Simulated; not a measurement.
The numbers below are computed, except where a source is named.
All-electron atom: Zn4+ in [Ne] 3s1.5 3p6 3d8 4s0.5 (fractional occupations, a model configuration). Code: a radial shooting solver on a logarithmic mesh with Libxc functionals. Model: Dirac Kohn-Sham, LDA (Slater exchange, Perdew-Zunger correlation), spin-unpolarised, spherical densities, point nucleus; open shells are shared between the two j in proportion to 2j + 1.

X-ray form factor f0, the Fourier transform of the density (f0(0) = 26):

| sin(theta)/lambda (1/angstrom) | f0 (electrons) |
|---|---|
| 0.05 | 25.779 |
| 0.1 | 25.141 |
| 0.15 | 24.158 |
| 0.2 | 22.924 |
| 0.25 | 21.532 |
| 0.3 | 20.066 |
| 0.4 | 17.153 |
| 0.5 | 14.515 |
| 0.6 | 12.303 |
| 0.8 | 9.214 |
| 1 | 7.479 |
| 1.25 | 6.279 |
| 1.5 | 5.458 |
| 2 | 4.047 |

Time and hardware: the calculation behind this needed 0.15 s of wall time on one thread (processor not recorded).
